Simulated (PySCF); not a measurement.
CH₄ClF₂NSi, SMILES CN[Si](F)(F)Cl. Heavy atoms are numbered as in [CH3:1][NH:2][Si:3]([F:4])([F:5])[Cl:6]. Hydrogens are named by the atom that carries them.

Geometry: ωB97X-D3(BJ)/def2-SVP. This is a generated structure with no PubChem entry under its InChIKey; it may be hypothetical. Other conformers were not sampled.

All values below come from PBE0/def2-TZVP (PySCF).

ESP charges are fitted to the potential on shells at 1.4 to 2.0 van der Waals radii. Atomic charges (e), one atom of each kind:

```tsv
atom	IAO	ESP fit	Mulliken	Löwdin	meta-Löwdin
C1 (CH3)	-0.30	-0.32	-0.28	-0.35	-0.23
N2 (NH)	-0.71	-0.45	-0.40	-0.09	-0.60
Si3	1.65	0.53	0.85	-0.42	1.48
F4	-0.53	-0.22	-0.30	0.02	?
Cl6	-0.31	-0.09	-0.21	0.28	?
H on C1	0.15	0.13	0.13	0.12	0.12
H on N2	0.29	0.35	0.23	0.19	?
```

**Question.** Complete the blanks. (The exact figures need the calculation; the answer reports its results.)

**Answer.** 
- F4, meta-Löwdin: -0.49
- Cl6, meta-Löwdin: -0.28
- H on N2, meta-Löwdin: 0.25

**Question.** Give the Mayer and Wiberg (Löwdin basis) orders of the bonds. (Estimate from the structure and the level; the computed values follow.)

**Answer.** 
```
bond     Mayer  Wiberg
-------  -----  ------
C1–N2     0.95    1.40
N2–Si3    1.27    1.48
Si3–F4    1.13    1.70
Si3–F5    1.13    1.70
Si3–Cl6   1.18    1.84
```
